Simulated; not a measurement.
Reaction (redistribution): `F[SiH2][CH2][SnH2][F]` + `[SiH3]CS` → `[F][SnH2][SH]` + `F[SiH2]CC[SiH3]`

Gas-phase electronic energies from the program, PBE0-D4/def2-TZVP geometries. CCSD(T)/CBS is the MP2 limit (def2-TZVPP, def2-QZVPP) plus CCSD(T) − MP2 in def2-TZVPP, frozen cores. DFT in def2-TZVPP. def2 core potentials past Kr. For Sn outer-core shells are correlated without core-valence functions, which leaves a few kJ/mol of doubt a bond. Each species was taken in one conformer, which may not be the lowest.

`F[SiH2][CH2][SnH2][F]`:

Cartesian coordinates in Å:
```
F -0.311 -0.131 -2.969
Si 0.382 -0.291 -1.530
C -0.811 0.313 -0.239
Sn -0.012 0.155 1.730
F 1.740 -0.593 1.390
H 1.613 0.531 -1.546
H 0.682 -1.729 -1.348
H -1.734 -0.271 -0.281
H -1.062 1.361 -0.423
H -0.785 -0.991 2.723
H 0.297 1.645 2.494
```

`[SiH3]CS`:

Z-matrix (Å, degrees):
```
Si
C 1 1.878
H 1 1.489 2 110.7
H 1 1.484 2 109.8 3 121.0
H 1 1.488 2 108.8 3 -119.4
S 2 1.813 1 111.4 3 177.0
H 2 1.092 1 112.3 3 52.0
H 2 1.093 1 109.3 3 -67.0
H 6 1.343 2 97.3 1 -50.2
```

`[F][SnH2][SH]`:

Cartesian coordinates in Å:
```
F -0.762 -0.382 1.841
Sn -0.557 0.130 -0.002
S 1.375 -0.982 -0.838
H -1.930 -0.480 -0.790
H -0.347 1.814 0.066
H 2.220 -0.100 -0.278
```

`F[SiH2]CC[SiH3]`:

Z-matrix (Å, degrees):
```
Si
C 1 1.863
F 1 1.605 2 108.8
H 1 1.484 2 112.6 3 118.7
H 1 1.485 2 110.5 3 -118.1
C 2 1.534 1 116.0 3 -52.2
H 2 1.098 1 107.0 3 -176.4
H 2 1.097 1 106.8 3 70.9
Si 6 1.881 2 115.9 1 -67.9
H 6 1.095 2 110.3 1 55.2
H 6 1.096 2 109.8 1 171.3
H 9 1.487 6 109.6 2 -171.5
H 9 1.487 6 111.7 2 68.2
H 9 1.489 6 109.9 2 -51.9
```

```csv
species,PBE energy (Eh)
`F[SiH2][CH2][SnH2][F]`,-744.98910
`[SiH3]CS`,-729.03980
`[F][SnH2][SH]`,-713.96841
`F[SiH2]CC[SiH3]`,-760.08460
```

Q: Work out ΔE.

A: ΔE = (-713.96841) + (-760.08460) − (-744.98910) − (-729.03980) = -0.02411 Eh = -0.66 eV. CCSD(T)/CBS gives -0.59 eV.

Largest T1 diagnostic among the species: 0.013.

In def2-TZVPP, CCSD(T) changes the Hartree–Fock value by +0.12 eV (the triples alone add +0.01 eV) and MP2 changes it by +0.13 eV.

Wall-clock times of runs on species here (6 to 14 atoms): PBE0-D4/def2-TZVPP single point (4 runs), 1.6 to 6 s each on 2 to 4 threads; MP2/def2-QZVPP single point (3 runs), 3.8 to 20 s each on 2 to 4 threads, plus one NVIDIA H100 GPU for one of the runs; PBE0-D4/def2-TZVP relaxation (4 runs), 16 to 38 s each on 2 to 4 threads, plus one NVIDIA H100 GPU for one of the runs; PBE0-D4/def2-TZVP vibrational analysis (3 runs), 50 to 99 s each on 2 to 4 threads. They ran on various AMD EPYC and Arm Neoverse processors. The hosts and some GPUs were shared, so the times are rough. The program was a development build.
